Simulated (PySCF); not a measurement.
PySCF job for Al(OSiH3)2 (AlH6O2Si2), SMILES [SiH3][O][Al][O][SiH3], multiplicity 2, PBE/def2-TZVP. The structure is a stationary point at TPSSh-D3(BJ)/def2-SVP. The multiplicity is an assumed one; no other spin state was optimised. The isomer is the one that the SMILES or the coordinates give; other isomers of the formula were not compared. Other conformers were not sampled.

```python
import numpy as np
from pyscf import gto, scf, dft, lo
from pyscf.data import radii
from pyscf.prop.polarizability import uks as pol

mol = gto.M(
    atom='''
    Al   -0.08613959   -0.96488576    0.06166693
    O    -1.24907279    0.04520854    0.79123627
    Si   -2.52053607    0.72732310    1.60121909
    H    -2.72558239    0.05254620    2.91348899
    H    -3.76948155    0.59807194    0.80030555
    H    -2.25204483    2.17095722    1.84342160
    O     1.22771237   -0.27569147   -0.77729839
    Si    2.59138016    0.06261643   -1.65135730
    H     2.57002438   -0.66544715   -2.95081698
    H     3.80555315   -0.35158405   -0.89463745
    H     2.67041191    1.52368092   -1.92300012
    ''',
    basis='def2-TZVP',
    charge=0,
    spin=1,
    max_memory=1600,
    verbose=4,
)
mf = dft.UKS(mol, xc='pbe').density_fit(auxbasis='def2-universal-jkfit')
mf.grids.level = 3
mf.conv_tol = 1e-10
mf.max_cycle = 100
mf.kernel()
fine, coarse = mf.grids, dft.Grids(mol).set(level=1).build(with_non0tab=True)
for _ in range(3):  # follow internal instabilities
    mf.grids = coarse
    mo, _, stable, _ = mf.stability(return_status=True, nroots=4)
    mf.grids = fine
    if stable:
        break
    mf.kernel(mf.make_rdm1(mo, mf.mo_occ))
mf.analyze()

# [left out here: the lines that compute and print the populations, bond orders and multipoles]
```

Program output:

```
PySCF version 2.14.0

[INPUT] verbose = 4
[INPUT] num. atoms = 11
[INPUT] num. electrons = 63
[INPUT] charge = 0
[INPUT] spin (= nelec alpha-beta = 2S) = 1
[INPUT] symmetry False subgroup None
[INPUT] Mole.unit = angstrom
[INPUT] Symbol           X                Y                Z      unit          X                Y                Z       unit  Magmom
[INPUT]  1 Al    -0.086139590000  -0.964885760000   0.061666930000 AA   -0.162780233582  -1.823369827893   0.116533608643 Bohr   0.0
[INPUT]  2 O     -1.249072790000   0.045208540000   0.791236270000 AA   -2.360405482746   0.085431759091   1.495219850122 Bohr   0.0
[INPUT]  3 Si    -2.520536070000   0.727323100000   1.601219090000 AA   -4.763122859388   1.374441463070   3.025865545525 Bohr   0.0
[INPUT]  4 H     -2.725582390000   0.052546200000   2.913488990000 AA   -5.150604247037   0.099297926887   5.505696258036 Bohr   0.0
[INPUT]  5 H     -3.769481550000   0.598071940000   0.800305550000 AA   -7.123287761101   1.130192169387   1.512358305469 Bohr   0.0
[INPUT]  6 H     -2.252044830000   2.170957220000   1.843421600000 AA   -4.255747948943   4.102514573947   3.483561956108 Bohr   0.0
[INPUT]  7 O      1.227712370000  -0.275691470000  -0.777298390000 AA    2.320040139041  -0.520981373179  -1.468881074165 Bohr   0.0
[INPUT]  8 Si     2.591380160000   0.062616430000  -1.651357300000 AA    4.896998787032   0.118327903598  -3.120613030801 Bohr   0.0
[INPUT]  9 H      2.570024380000  -0.665447150000  -2.950816980000 AA    4.856642211655  -1.257512863872  -5.576235935916 Bohr   0.0
[INPUT] 10 H      3.805553150000  -0.351584050000  -0.894637450000 AA    7.191453205976  -0.664397564265  -1.690619761279 Bohr   0.0
[INPUT] 11 H      2.670411910000   1.523680920000  -1.923000120000 AA    5.046347149677   2.879339640025  -3.633943564306 Bohr   0.0

nuclear repulsion = 311.627472568072
number of shells = 85
number of NR pGTOs = 329
number of NR cGTOs = 209
basis = def2-TZVP
ecp = {}


[settings echo left out]
[...]
pop of  0 Al 3s        0.76712 | 0.22366
pop of  0 Al 4s        0.00569 | 0.00136
pop of  0 Al 5s        0.00019 | 0.00016
pop of  0 Al 2px       0.99987 | 0.99988
pop of  0 Al 2py       0.99988 | 0.99987
pop of  0 Al 2pz       0.99985 | 0.99987
pop of  0 Al 3px       0.16803 | 0.15898
pop of  0 Al 3py       0.38460 | 0.11735
pop of  0 Al 3pz       0.14554 | 0.13069
pop of  0 Al 4px       0.00207 | 0.00199
pop of  0 Al 4py       0.00187 | 0.00114
pop of  0 Al 4pz       0.00147 | 0.00132
pop of  0 Al 5px       0.00013 | 0.00012
pop of  0 Al 5py       0.00017 | 0.00009
pop of  0 Al 5pz       0.00011 | 0.00009
pop of  0 Al 6px       0.00032 | 0.00033
pop of  0 Al 6py       0.00017 | 0.00015
pop of  0 Al 6pz       0.00017 | 0.00018
pop of  0 Al 3dxy      0.00384 | 0.00367
pop of  0 Al 3dyz      0.00236 | 0.00284
pop of  0 Al 3dz^2     0.00455 | 0.00437
pop of  0 Al 3dxz      0.00950 | 0.00288
pop of  0 Al 3dx2-y2    0.00947 | 0.00479
pop of  0 Al 4dxy      0.00035 | 0.00036
pop of  0 Al 4dyz      0.00020 | 0.00020
pop of  0 Al 4dz^2     0.00019 | 0.00018
pop of  0 Al 4dxz      0.00029 | 0.00029
pop of  0 Al 4dx2-y2    0.00037 | 0.00035
pop of  0 Al 4f-3      0.00034 | 0.00015
pop of  0 Al 4f-2      0.00044 | 0.00019
pop of  0 Al 4f-1      0.00002 | 0.00003
pop of  0 Al 4f+0      0.00012 | 0.00010
pop of  0 Al 4f+1      0.00020 | 0.00027
pop of  0 Al 4f+2      0.00027 | 0.00034
pop of  0 Al 4f+3      0.00015 | 0.00022
pop of  1 O 1s        0.99997 | 0.99997
pop of  1 O 2s        0.82014 | 0.80427
pop of  1 O 3s        0.00108 | 0.00038
pop of  1 O 4s        0.00051 | 0.00034
pop of  1 O 5s        0.00010 | 0.00004
pop of  1 O 2px       0.83583 | 0.83647
pop of  1 O 2py       0.89035 | 0.85036
pop of  1 O 2pz       0.86718 | 0.87221
pop of  1 O 3px       0.00130 | 0.00126
pop of  1 O 3py       0.00307 | 0.00182
pop of  1 O 3pz       0.00205 | 0.00212
pop of  1 O 4px       0.00078 | 0.00068
pop of  1 O 4py       0.00045 | 0.00037
pop of  1 O 4pz       0.00041 | 0.00037
pop of  1 O 3dxy      0.00071 | 0.00065
pop of  1 O 3dyz      0.00030 | 0.00027
pop of  1 O 3dz^2     0.00011 | 0.00009
pop of  1 O 3dxz      0.00061 | 0.00060
pop of  1 O 3dx2-y2    0.00020 | 0.00020
pop of  1 O 4dxy      0.00015 | 0.00012
pop of  1 O 4dyz      0.00007 | 0.00005
pop of  1 O 4dz^2     0.00003 | 0.00002
pop of  1 O 4dxz      0.00010 | 0.00010
pop of  1 O 4dx2-y2    0.00005 | 0.00003
pop of  1 O 4f-3      0.00016 | 0.00015
pop of  1 O 4f-2      0.00022 | 0.00019
pop of  1 O 4f-1      0.00005 | 0.00005
pop of  1 O 4f+0      0.00009 | 0.00008
pop of  1 O 4f+1      0.00011 | 0.00011
pop of  1 O 4f+2      0.00011 | 0.00011
pop of  1 O 4f+3      0.00014 | 0.00012
pop of  2 Si 1s        0.99999 | 0.99999
pop of  2 Si 2s        0.99978 | 0.99978
pop of  2 Si 3s        0.52031 | 0.51913
pop of  2 Si 4s        0.00210 | 0.00208
pop of  2 Si 5s        0.00019 | 0.00019
pop of  2 Si 2px       0.99989 | 0.99989
pop of  2 Si 2py       0.99990 | 0.99990
pop of  2 Si 2pz       0.99990 | 0.99990
pop of  2 Si 3px       0.31990 | 0.30799
pop of  2 Si 3py       0.39406 | 0.39303
pop of  2 Si 3pz       0.38295 | 0.37757
pop of  2 Si 4px       0.00462 | 0.00452
pop of  2 Si 4py       0.00454 | 0.00442
pop of  2 Si 4pz       0.00473 | 0.00469
pop of  2 Si 5px       0.00088 | 0.00078
pop of  2 Si 5py       0.00044 | 0.00043
pop of  2 Si 5pz       0.00052 | 0.00048
pop of  2 Si 6px       0.00008 | 0.00008
pop of  2 Si 6py       0.00005 | 0.00005
pop of  2 Si 6pz       0.00005 | 0.00005
pop of  2 Si 3dxy      0.00334 | 0.00315
pop of  2 Si 3dyz      0.00334 | 0.00330
pop of  2 Si 3dz^2     0.00481 | 0.00487
pop of  2 Si 3dxz      0.00432 | 0.00431
pop of  2 Si 3dx2-y2    0.00669 | 0.00660
pop of  2 Si 4dxy      0.00040 | 0.00037
pop of  2 Si 4dyz      0.00061 | 0.00061
pop of  2 Si 4dz^2     0.00078 | 0.00077
pop of  2 Si 4dxz      0.00101 | 0.00099
pop of  2 Si 4dx2-y2    0.00125 | 0.00123
pop of  2 Si 4f-3      0.00022 | 0.00022
pop of  2 Si 4f-2      0.00009 | 0.00009
pop of  2 Si 4f-1      0.00021 | 0.00021
pop of  2 Si 4f+0      0.00018 | 0.00018
pop of  2 Si 4f+1      0.00009 | 0.00009
pop of  2 Si 4f+2      0.00033 | 0.00033
pop of  2 Si 4f+3      0.00012 | 0.00012
pop of  3 H 1s        0.54858 | 0.54938
pop of  3 H 2s        0.00165 | 0.00161
pop of  3 H 3s        0.00052 | 0.00051
pop of  3 H 2px       0.00007 | 0.00007
pop of  3 H 2py       0.00051 | 0.00052
pop of  3 H 2pz       0.00147 | 0.00147
pop of  4 H 1s        0.54764 | 0.54854
pop of  4 H 2s        0.00164 | 0.00162
pop of  4 H 3s        0.00048 | 0.00049
pop of  4 H 2px       0.00127 | 0.00128
pop of  4 H 2py       0.00006 | 0.00006
pop of  4 H 2pz       0.00072 | 0.00072
pop of  5 H 1s        0.54724 | 0.54460
pop of  5 H 2s        0.00169 | 0.00168
pop of  5 H 3s        0.00050 | 0.00046
pop of  5 H 2px       0.00021 | 0.00018
pop of  5 H 2py       0.00181 | 0.00182
pop of  5 H 2pz       0.00006 | 0.00006
pop of  6 O 1s        0.99997 | 0.99997
pop of  6 O 2s        0.82014 | 0.80428
pop of  6 O 3s        0.00108 | 0.00038
pop of  6 O 4s        0.00051 | 0.00034
pop of  6 O 5s        0.00010 | 0.00004
pop of  6 O 2px       0.82437 | 0.82114
pop of  6 O 2py       0.90707 | 0.87261
pop of  6 O 2pz       0.86197 | 0.86524
pop of  6 O 3px       0.00102 | 0.00105
pop of  6 O 3py       0.00348 | 0.00213
pop of  6 O 3pz       0.00192 | 0.00201
pop of  6 O 4px       0.00090 | 0.00077
pop of  6 O 4py       0.00028 | 0.00024
pop of  6 O 4pz       0.00046 | 0.00041
pop of  6 O 3dxy      0.00041 | 0.00035
pop of  6 O 3dyz      0.00020 | 0.00016
pop of  6 O 3dz^2     0.00007 | 0.00006
pop of  6 O 3dxz      0.00083 | 0.00081
pop of  6 O 3dx2-y2    0.00041 | 0.00043
pop of  6 O 4dxy      0.00011 | 0.00007
pop of  6 O 4dyz      0.00005 | 0.00004
pop of  6 O 4dz^2     0.00002 | 0.00002
pop of  6 O 4dxz      0.00013 | 0.00013
pop of  6 O 4dx2-y2    0.00007 | 0.00006
pop of  6 O 4f-3      0.00014 | 0.00012
pop of  6 O 4f-2      0.00017 | 0.00014
pop of  6 O 4f-1      0.00002 | 0.00002
pop of  6 O 4f+0      0.00009 | 0.00008
pop of  6 O 4f+1      0.00016 | 0.00015
pop of  6 O 4f+2      0.00018 | 0.00018
pop of  6 O 4f+3      0.00012 | 0.00011
pop of  7 Si 1s        0.99999 | 0.99999
pop of  7 Si 2s        0.99978 | 0.99978
pop of  7 Si 3s        0.52031 | 0.51913
pop of  7 Si 4s        0.00210 | 0.00208
pop of  7 Si 5s        0.00019 | 0.00019
pop of  7 Si 2px       0.99989 | 0.99989
pop of  7 Si 2py       0.99990 | 0.99990
pop of  7 Si 2pz       0.99990 | 0.99990
pop of  7 Si 3px       0.30347 | 0.29056
pop of  7 Si 3py       0.41798 | 0.41828
pop of  7 Si 3pz       0.37545 | 0.36976
pop of  7 Si 4px       0.00443 | 0.00440
pop of  7 Si 4py       0.00480 | 0.00460
pop of  7 Si 4pz       0.00465 | 0.00464
pop of  7 Si 5px       0.00095 | 0.00085
pop of  7 Si 5py       0.00034 | 0.00033
pop of  7 Si 5pz       0.00056 | 0.00051
pop of  7 Si 6px       0.00008 | 0.00008
pop of  7 Si 6py       0.00004 | 0.00004
pop of  7 Si 6pz       0.00006 | 0.00006
pop of  7 Si 3dxy      0.00448 | 0.00419
pop of  7 Si 3dyz      0.00373 | 0.00363
pop of  7 Si 3dz^2     0.00501 | 0.00510
pop of  7 Si 3dxz      0.00392 | 0.00392
pop of  7 Si 3dx2-y2    0.00535 | 0.00538
pop of  7 Si 4dxy      0.00039 | 0.00036
pop of  7 Si 4dyz      0.00069 | 0.00068
pop of  7 Si 4dz^2     0.00077 | 0.00076
pop of  7 Si 4dxz      0.00096 | 0.00094
pop of  7 Si 4dx2-y2    0.00125 | 0.00123
pop of  7 Si 4f-3      0.00023 | 0.00023
pop of  7 Si 4f-2      0.00004 | 0.00004
pop of  7 Si 4f-1      0.00023 | 0.00024
pop of  7 Si 4f+0      0.00017 | 0.00017
pop of  7 Si 4f+1      0.00006 | 0.00006
pop of  7 Si 4f+2      0.00041 | 0.00041
pop of  7 Si 4f+3      0.00010 | 0.00010
pop of  8 H 1s        0.54834 | 0.54923
pop of  8 H 2s        0.00165 | 0.00161
pop of  8 H 3s        0.00051 | 0.00050
pop of  8 H 2px       0.00009 | 0.00009
pop of  8 H 2py       0.00053 | 0.00054
pop of  8 H 2pz       0.00144 | 0.00143
pop of  9 H 1s        0.54786 | 0.54881
pop of  9 H 2s        0.00165 | 0.00162
pop of  9 H 3s        0.00049 | 0.00050
pop of  9 H 2px       0.00120 | 0.00120
pop of  9 H 2py       0.00019 | 0.00019
pop of  9 H 2pz       0.00066 | 0.00066
pop of  10 H 1s        0.54726 | 0.54448
pop of  10 H 2s        0.00169 | 0.00168
pop of  10 H 3s        0.00050 | 0.00046
pop of  10 H 2px       0.00008 | 0.00006
pop of  10 H 2py       0.00193 | 0.00192
pop of  10 H 2pz       0.00007 | 0.00007
In total            32.00000 | 31.00000
 [note: PySCF takes these on meta-Lowdin orbitals]
 ** Mulliken atomic charges   ( Nelec_alpha | Nelec_beta ) **
charge of  0Al =      0.83243  (     6.50961      5.65796 )
charge of  1O =     -0.79997  (     4.42639      4.37359 )
charge of  2Si =      0.69498  (     6.66265      6.64238 )
charge of  3H =     -0.10637  (     0.55281      0.55356 )
charge of  4H =     -0.10453  (     0.55182      0.55271 )
charge of  5H =     -0.10030  (     0.55150      0.54880 )
charge of  6O =     -0.79999  (     4.42644      4.37355 )
charge of  7Si =      0.69496  (     6.66265      6.64239 )
charge of  8H =     -0.10596  (     0.55256      0.55341 )
charge of  9H =     -0.10503  (     0.55205      0.55298 )
charge of  10H =     -0.10021  (     0.55153      0.54868 )
Dipole moment(X, Y, Z, Debye): -0.07320, -0.82447,  0.05270
Mulliken charges [ 0.2541 -0.2241  0.2109 -0.0399 -0.0391 -0.0347 -0.2243  0.211  -0.0398
 -0.0394 -0.0346] spin [ 8.789e-01  3.110e-02  2.760e-02 -7.000e-04 -8.000e-04  3.400e-03
  3.120e-02  2.750e-02 -8.000e-04 -9.000e-04  3.600e-03]
lowdin charges [ 0.0126  0.0063  0.1201 -0.0448 -0.0446 -0.0433  0.0062  0.1202 -0.0448
 -0.0447 -0.0433] spin [ 8.251e-01  5.530e-02  3.100e-02 -3.000e-04 -3.000e-04  1.700e-03
  5.530e-02  3.100e-02 -3.000e-04 -3.000e-04  1.800e-03]
meta_lowdin charges [ 0.8324 -0.8     0.695  -0.1064 -0.1045 -0.1003 -0.8     0.695  -0.106
 -0.105  -0.1002] spin [ 8.517e-01  5.280e-02  2.030e-02 -8.000e-04 -9.000e-04  2.700e-03
  5.290e-02  2.030e-02 -8.000e-04 -9.000e-04  2.800e-03]
bond order Al1-O2: Mayer 1.213, Wiberg (Lowdin) 1.635
bond order Al1-Si3: Mayer 0.103, Wiberg (Lowdin) 0.246
bond order O2-Si3: Mayer 1.200, Wiberg (Lowdin) 1.619
bond order Si3-H4: Mayer 0.933, Wiberg (Lowdin) 0.966
bond order Si3-H5: Mayer 0.934, Wiberg (Lowdin) 0.966
bond order Si3-H6: Mayer 0.934, Wiberg (Lowdin) 0.967
bond order Al1-O7: Mayer 1.213, Wiberg (Lowdin) 1.635
bond order Al1-Si8: Mayer 0.103, Wiberg (Lowdin) 0.246
bond order O7-Si8: Mayer 1.200, Wiberg (Lowdin) 1.619
bond order Si8-H9: Mayer 0.933, Wiberg (Lowdin) 0.966
bond order Si8-H10: Mayer 0.934, Wiberg (Lowdin) 0.966
bond order Si8-H11: Mayer 0.934, Wiberg (Lowdin) 0.967
dipole / D [-0.0732 -0.8245  0.0527] traceless quadrupole (Buckingham) / D A [[-1.4125  0.3354  2.5273]
 [ 0.3354  0.4809 -0.187 ]
 [ 2.5273 -0.187   0.9316]]
ESP charges [ 0.2356 -0.1392  0.1625 -0.0493 -0.0446 -0.0471 -0.1426  0.1746 -0.0506
 -0.0479 -0.0513]
Isotropic polarizability 95.2531724785
Polarizability anisotropy 17.2152990152
 [note: this figure uses only the diagonal elements of the tensor in the input frame; the off-diagonal ones (xy -2.67, xz -13.93, yz 1.68 bohr^3) are left out, so the rotation-invariant anisotropy is considerably larger]
```

The run converged.
